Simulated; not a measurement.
All-electron atom: Eu3+ in [Xe] 4f5 6p1 (not the ground configuration). Method: scalar-relativistic Kohn-Sham, exchange-only B88, spin-polarised, spherical densities, finite nucleus; open shells are filled with parallel spins first (spin-orbit coupling, left out, can overturn this in heavy ions); Fermi nuclear charge, rms radius 5.1115 fm; computed with a radial shooting solver on a logarithmic mesh with Libxc functionals.

X-ray form factor f0, the Fourier transform of the density (f0(0) = 60):

sin(theta)/lambda (1/angstrom),f0 (electrons)
0.05,59.173
0.1,57.029
0.15,54.198
0.2,51.102
0.25,47.929
0.3,44.813
0.4,39.180
0.5,34.572
0.6,30.793
0.8,24.859
1,20.637
1.25,17.244
1.5,14.985
2,11.326

Run time: the calculation behind this took 0.32 s on one thread of Arm Neoverse N1. The host was shared with other jobs, which can slow a run.
